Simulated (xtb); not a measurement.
xtb input (GFN2-xTB):

```bash
xtb mol.xyz --gfn 2 --ohess tight --chrg 0 --uhf 0
```
mol.xyz:
```
2

Hg     0.02010230     0.03431723    -1.87922249
Hg     0.00433734    -0.01957996     1.86700942
```

Output:

```
           -------------------------------------------------
          |                Calculation Setup                |
           -------------------------------------------------

molecular fragmentation (1/2 indicates fragments):
12
# atoms in fragment 1/2:     1     1
 fragment masses (1/2) :      200.60      200.60
CMA distance (Bohr)    :   7.080
constraining FC (au)   :  0.0500

           -------------------------------------------------
          |                 G F N 2 - x T B                 |
           -------------------------------------------------

        Reference                      10.1021/acs.jctc.8b01176
      * Hamiltonian:
        H0-scaling (s, p, d)           1.850000    2.230000    2.230000
        zeta-weighting                 0.500000
      * Dispersion:
        s8                             2.700000
        a1                             0.520000
        a2                             5.000000
        s9                             5.000000
      * Repulsion:
        kExp                           1.500000    1.000000
        rExp                           1.000000
      * Coulomb:
        alpha                          2.000000
        third order                    shell-resolved
        anisotropic                    true
        a3                             3.000000
        a5                             4.000000
        cn-shift                       1.200000
        cn-exp                         4.000000
        max-rad                        5.000000

          ...................................................
          :                      SETUP                      :
          :.................................................:
          :  # basis functions                   8          :
          :  # atomic orbitals                   8          :
          :  # shells                            4          :
          :  # electrons                         4          :
          :  max. iterations                   250          :
          :  Hamiltonian                  GFN2-xTB          :
          :  restarted?                      false          :
          :  GBSA solvation                  false          :
          :  PC potential                    false          :
          :  electronic temp.          300.0000000     K    :
          :  accuracy                    1.0000000          :
          :  -> integral cutoff          0.2500000E+02      :
          :  -> integral neglect         0.1000000E-07      :
          :  -> SCF convergence          0.1000000E-05 Eh   :
          :  -> wf. convergence          0.1000000E-03 e    :
          :  Broyden damping             0.4000000          :
          :  net charge                          0          :
          :  unpaired electrons                  0          :
          ...................................................

[...]

 ---------------------------------------------------------------------------
     #   Z sym  total        # sym  WBO       # sym  WBO       # sym  WBO
 ---------------------------------------------------------------------------
     1  80 Hg   1.098 --     2 Hg   1.098
     2  80 Hg   1.098 --     1 Hg   1.098
 ---------------------------------------------------------------------------

Topologies differ in total number of bonds
Writing topology from bond orders to xtbtopo.mol

molecular dipole:
                 x           y           z       tot (Debye)
 q only:        0.000       0.000      -0.000
   full:       -0.000      -0.000       0.000       0.000
molecular quadrupole (traceless):
                xx          xy          yy          xz          yz          zz
 q only:       -0.000       0.000      -0.000      -0.000      -0.000       0.000
  q+dip:       -2.305       0.000      -2.304      -0.029      -0.099       4.609
   full:        2.874      -0.001       2.872       0.036       0.124      -5.746

           -------------------------------------------------
          |                Geometry Summary                 |
           -------------------------------------------------

      molecular mass/u    :      401.1983341
   center of mass at/Å    :        0.0122198       0.0073686      -0.0061066
  moments of inertia/u·Å² :        0.6985740E-16   0.8362453E+03   0.8362453E+03
rotational constants/cm⁻¹ :        0.2413149E+18   0.2015872E-01   0.2015872E-01

           -------------------------------------------------
Molecule has the following symmetry elements: (i) (Cinf) (C2) 2*(sigma)
It seems to be the Dinfh point group
          |               Frequency Printout                |
           -------------------------------------------------
 vibrational frequencies (cm⁻¹)
eigval :        0.00     0.00     0.00     0.00     0.00    75.96
 reduced masses (amu)
   1:200.60   2:200.60   3:200.60   4:200.60   5:200.60   6:200.60
 IR intensities (km·mol⁻¹)
   1:  0.00   2:  0.00   3:  0.00   4:  0.00   5:  0.00   6:  0.00
 Raman intensities (Ä⁴*amu⁻¹)
   1:  0.00   2:  0.00   3:  0.00   4:  0.00   5:  0.00   6:  0.00
 output can be read by thermo (or use thermo option).
 writing <g98.out> molden fake output.
 recommended (thermochemical) frequency scaling factor: 1.0
           -------------------------------------------------
          |             Thermodynamic Functions             |
           -------------------------------------------------

din symmetry found (for desy threshold:  0.10E+00) used in thermo

          ...................................................
          :                      SETUP                      :
          :.................................................:
          :  # frequencies                           1      :
          :  # imaginary freq.                       0      :
          :  linear?                              true      :
          :  only rotor calc.                    false      :
          :  symmetry                              din      :
          :  rotational number                       2      :
          :  scaling factor                  1.0000000      :
          :  rotor cutoff                   50.0000000 cm⁻¹ :
          :  imag. cutoff                  -20.0000000 cm⁻¹ :
          :.................................................:

    mode    ω/cm⁻¹     T·S(HO)/kcal·mol⁻¹    T·S(FR)/kcal·mol⁻¹   T·S(vib)
   ------------------------------------------------------------------------
       1     75.96    -1.19039 ( 84.20%)    -0.93254 ( 15.80%)    -1.14964
   ------------------------------------------------------------------------

   temp. (K)  partition function   enthalpy   heat capacity  entropy
                                   cal/mol     cal/K/mol   cal/K/mol   J/K/mol
 298.15  VIB   3.26                  490.525      1.812      3.856
         ROT  0.514E+04              592.502      1.987     18.968
         INT  0.167E+05             1083.027      3.799     22.824
         TR   0.777E+28             1481.254      4.968     43.839
         TOT                        2564.2808     8.7670    66.6632   278.9190

       T/K    H(0)-H(T)+PV         H(T)/Eh          T*S/Eh         G(T)/Eh
   ------------------------------------------------------------------------
    298.15    0.408644E-02    0.425950E-02    0.316739E-01   -0.274144E-01
   ------------------------------------------------------------------------

         :::::::::::::::::::::::::::::::::::::::::::::::::::::
         ::                  THERMODYNAMIC                  ::
         :::::::::::::::::::::::::::::::::::::::::::::::::::::
         :: total free energy          -1.759244900554 Eh   ::
         ::.................................................::
         :: total energy               -1.731830541851 Eh   ::
         :: zero point energy           0.000173053872 Eh   ::
         :: G(RRHO) w/o ZPVE           -0.027587412575 Eh   ::
         :: G(RRHO) contrib.           -0.027414358703 Eh   ::
         :::::::::::::::::::::::::::::::::::::::::::::::::::::

optimized geometry written to: xtbopt.xyz

           -------------------------------------------------
          | TOTAL ENERGY               -1.731830541851 Eh   |
          | TOTAL ENTHALPY             -1.727571046410 Eh   |
          | TOTAL FREE ENERGY          -1.759244900554 Eh   |
          | GRADIENT NORM               0.000000011388 Eh/α |
          | HOMO-LUMO GAP               7.068159042316 eV   |
           -------------------------------------------------

------------------------------------------------------------------------
------------------------------------------------------------------------
Note: The following floating-point exceptions are signalling: IEEE_DENORMAL
normal termination of xtb
 total:
 SCF:
 ANC optimizer:
 analytical hessian:
```
